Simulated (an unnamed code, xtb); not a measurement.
Two isomers of C5H9BS

Structure X: `C=C/C=C\SBC`, a singlet. Structure Y: `C#CB(CC)SC`, a singlet. Both are isolated molecules in the gas phase, relaxed with r2SCAN-D4/def2-SVP; the shapes shown needn't be the lowest conformers.

X (Å):

| atom | x (Å) | y (Å) | z (Å) |
| --- | --- | --- | --- |
| C | 0.5627 | -2.6627 | 1.0559 |
| C | 0.8102 | -1.3480 | 0.8988 |
| C | 0.8459 | -0.4050 | 1.9977 |
| C | 1.0236 | 0.9335 | 1.9269 |
| C | -0.3053 | 2.3176 | -1.9493 |
| B | -0.2075 | 1.6188 | -0.5546 |
| S | 1.2493 | 1.8950 | 0.4510 |
| H | 0.3483 | -3.0866 | 2.0431 |
| H | 0.5645 | -3.3495 | 0.2055 |
| H | 1.0161 | -0.9551 | -0.1039 |
| H | 0.7281 | -0.8294 | 3.0037 |
| H | 1.0905 | 1.5241 | 2.8467 |
| H | -1.0784 | 0.9079 | -0.1148 |
| H | -0.4447 | 1.5516 | -2.7334 |
| H | 0.5548 | 2.9459 | -2.2247 |
| H | -1.2199 | 2.9362 | -1.9863 |

Y (Å):

```yaml
atoms:
  - { symbol: C, position_ang: [-2.4002, 0.0208, -0.1119] }
  - { symbol: C, position_ang: [-1.2454, 0.1780, 0.2608] }
  - { symbol: C, position_ang: [0.8438, 1.7862, 0.8769] }
  - { symbol: C, position_ang: [2.2917, 1.8666, 1.3560] }
  - { symbol: C, position_ang: [0.0943, -2.5117, 0.8131] }
  - { symbol: B, position_ang: [0.1957, 0.3574, 0.7262] }
  - { symbol: S, position_ang: [1.1904, -1.0858, 1.1131] }
  - { symbol: H, position_ang: [-3.4164, -0.1052, -0.4407] }
  - { symbol: H, position_ang: [0.1765, 2.3677, 1.5438] }
  - { symbol: H, position_ang: [0.7262, 2.2898, -0.1035] }
  - { symbol: H, position_ang: [2.9712, 1.3297, 0.6743] }
  - { symbol: H, position_ang: [2.4111, 1.4118, 2.3527] }
  - { symbol: H, position_ang: [2.6434, 2.9082, 1.4224] }
  - { symbol: H, position_ang: [-0.2341, -2.5303, -0.2346] }
  - { symbol: H, position_ang: [0.6739, -3.4175, 1.0355] }
  - { symbol: H, position_ang: [-0.7851, -2.4650, 1.4693] }
```

Question: Estimate which is lower in electronic energy at CCSD(T)/def2-SVP + ΔMP2/def2-TZVPP, and by roughly how much.

Answer: Too close to call at this level: CCSD(T)/def2-SVP + ΔMP2/def2-TZVPP gives E(Y) − E(X) = −0.011 eV.

How the difference moves with the method:

| level | geometry | E(Y) − E(X) (eV) | departure from the last row (eV) | job, with rough time for the two |
| --- | --- | --- | --- | --- |
| GFN2-xTB | GFN2-xTB | +0.441 | +0.452 | optimisation |
| HF/STO-3G | GFN2-xTB | −0.680 | −0.669 | single point, 0.32 s |
| r2SCAN-D4/def2-SVP//GFN2-xTB | GFN2-xTB | +0.097 | +0.108 | single point, 3.4 s |
| r2SCAN-D4/def2-SVP | r2SCAN-D4/def2-SVP | +0.106 | +0.117 | optimisation, 30 s |
| HF/def2-SVP | r2SCAN-D4/def2-SVP | −0.001 | +0.011 | part of the CCSD(T) run |
| MP2/def2-SVP | r2SCAN-D4/def2-SVP | −0.136 | −0.125 | part of the CCSD(T) run |
| CCSD(T)/def2-SVP | r2SCAN-D4/def2-SVP | +0.021 | +0.032 | single point |
| CCSD(T)/def2-SVP + ΔMP2/def2-TZVPP | r2SCAN-D4/def2-SVP | −0.011 |  | single point, 71 s |

As drawn, Y has 1 C≡C, 1 C–B, 1 C–H in place of 2 C=C, 1 B–H.

The largest departure from CCSD(T)/def2-SVP + ΔMP2/def2-TZVPP is that of HF/STO-3G, 0.669 eV. The last row adds to CCSD(T) the change of the MP2 difference between the two basis sets, here −0.032 eV.

With thermal terms from frequencies at re-optimised GFN2-xTB minima (ideal gas, soft modes damped towards free rotors, one conformer each, 298.15 K, 1 atm): on the last row, ΔE + ΔZPE = +0.026, ΔH = +0.046, ΔG = +0.007 eV.

The correlated steps freeze 11 core orbitals. Codes used: unnamed code, xtb 6.7.1; the last row on 4 threads of Arm Neoverse V2 on a shared host.
